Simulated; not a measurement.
A made-up structure of C$_{2}$H$_{6}$BO (charge +1), closed shell:

```
10
angstrom
C -1.2605 0.5560 -0.4800
C 0.1234 0.4955 -0.5267
B 0.9785 -0.7005 0.0843
O 0.8416 -0.8994 1.3891
H -1.8332 -0.2520 -0.0304
H 0.5546 -0.1457 1.9280
H -1.8083 1.3489 -0.9835
H 0.6250 1.3302 -1.0212
H 1.6432 -1.3313 -0.6794
H 1.3455 -1.6281 1.7717
```

It is relaxed with PBE-D4/def2-SVP and then PBE0-D4/def2-TZVP. Atoms count as bonded within 1.22 times the sum of their covalent radii (H–H: 0.88 Å). The end point is not checked to be a true minimum.

Question: Does its bonding change? (Judge from chemistry; the calculation decides.)

Answer: By the calculation: No: no bond forms or breaks.

Where it ends: The first stage lowers the energy by 0.82 eV in 15 steps. It ends as C₂H₆BO ([CH2][CH][BH][OH2]), total charge +1:
| atom | x (Å) | y (Å) | z (Å) |
| --- | --- | --- | --- |
| C1 | -1.1463 | 0.6548 | -0.3283 |
| C2 | 0.1235 | 0.4525 | -0.7070 |
| B3 | 1.0724 | -0.5116 | -0.0449 |
| O4 | 0.7313 | -0.9963 | 1.2976 |
| H5 | -1.6150 | 0.1433 | 0.5111 |
| H6 | -0.0201 | -0.6591 | 1.8128 |
| H7 | -1.8046 | 1.3296 | -0.8654 |
| H8 | 0.4843 | 0.9713 | -1.5910 |
| H9 | 2.0938 | -0.9822 | -0.4099 |
| H10 | 1.2904 | -1.6286 | 1.7768 |

Labels in which every atom is bracketed show which atoms are joined, not bond orders.

For scale, one of the runs: PBE0-D4/def2-TZVP relaxation, 160 basis functions, launched by `dft run in.yaml --threads 2 --pin off --events-out ev --progress --plain --max-ram 4352MiB`. Hardware: 2 CPU threads of an Arm Neoverse V1, shared host. Wall time about 58 s.
